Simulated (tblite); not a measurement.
Question: Give a GFN2-xTB geometry of InChI=1S/C2H4F3Si/c3-2(4,5)1-6/h1,6H2. (Doublet state.)

Answer: 
```
atom  x, y, z in Å
F1    -0.979    1.491    0.199
C2    -1.012    0.154    0.350
F3    -0.718   -0.081    1.642
F4    -2.303   -0.202    0.196
C5    -0.083   -0.553   -0.588
Si6    1.704    0.048   -0.260
H7    -0.196   -1.623   -0.418
H8    -0.412   -0.334   -1.603
H9     1.853    1.453   -0.603
H10    2.155   -0.351    1.064
```

Any rigid rotation of these coordinates is as good. Atoms count from 1 in this order. All 3 C–F bonds measure 1.346 to 1.347 Å. Si6 (silicon bonded to C and 2 H) is pyramidal (angles 116.6°, 111.0° and 111.0°, sum 338.6°, 0.43 Å off the plane of its three neighbours).

Bonds between heavy atoms (Å): F1–C2 1.346, C2–F3 1.346, C2–F4 1.347, C2–C5 1.497, C5–Si6 1.914.

The geometry is computed with GFN2-xTB (gas phase). This method treats the open shell by occupation alone, without spin polarisation.

Point group: Cs (every atom within 0.08 Å of its image). Its GFN2-xTB frequencies are all real (lowest 60 cm⁻¹). Torsions: C2–C5–Si6–H -66° and 66°. 2 starts were optimised and ended at 0.00 and 1.26 kcal/mol (GFN2-xTB); the lowest of these is shown.

One conformer stands for the species.

Wall-clock times with 10 atoms in the input: GFN2-xTB geometry optimisation, 0.09 s; GFN2-xTB harmonic vibrations run, 0.16 s. They ran on one thread of Arm Neoverse V2. Each time covers all that its run computed. The hosts were shared with other jobs.
